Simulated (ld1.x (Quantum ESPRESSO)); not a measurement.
# An all-electron radial function and its pseudo partner (radium)

Columns: radius, all-electron u(r) and pseudo u(r) of the 6s shell (level -47.24 eV) of radium in the configuration [Xe] 4f14 5d10 6s2 6p6 6d0 7s0 7p0; PBE, scalar-relativistic, TM scheme, ld1.x (Quantum ESPRESSO) 7.5.

```
r (bohr)  all-electron   pseudo
   0.178       -0.0236  -0.0334
   0.355       -0.1329  -0.0782
   0.533        0.4678  -0.1495
   0.710        0.3747  -0.2637
   0.888       -0.0859  -0.4320
   1.065       -0.5214  -0.6347
   1.243       -0.7991  -0.8179
   1.420       -0.9183  -0.9192
   1.598       -0.9241  -0.9241
   1.775       -0.8612  -0.8612
   1.953       -0.7626  -0.7626
   2.130       -0.6526  -0.6526
   2.308       -0.5436  -0.5436
   2.485       -0.4445  -0.4445
   2.662       -0.3580  -0.3580
   2.840       -0.2845  -0.2845
   3.018       -0.2239  -0.2239
   3.195       -0.1751  -0.1751
   3.373       -0.1359  -0.1359
   3.550       -0.1051  -0.1051
   3.728       -0.0808  -0.0808
   3.905       -0.0619  -0.0619
   4.083       -0.0472  -0.0472
   4.260       -0.0359  -0.0359
   4.438       -0.0272  -0.0272
   4.615       -0.0206  -0.0206
```

Question: How many radial nodes do the two functions have?

Answer: The all-electron 6s function has n − l − 1 = 5 (the table is too coarse to show those close to the nucleus); the pseudo-wave has 0, since the states of the same l below it are removed with the core.

Question: At about which radius was the pseudo-wave matched?

Answer: 1.70 bohr, where the columns begin to agree (steps of 0.18 bohr).

Question: Is the pseudo-wave norm-conserving?

Answer: Yes: the TM scheme keeps the norm inside the radius equal to the all-electron one, which fixes the energy derivative of the logarithmic derivative at the level.

The run behind this needed 1.8 s of wall time on one thread (processor not recorded).
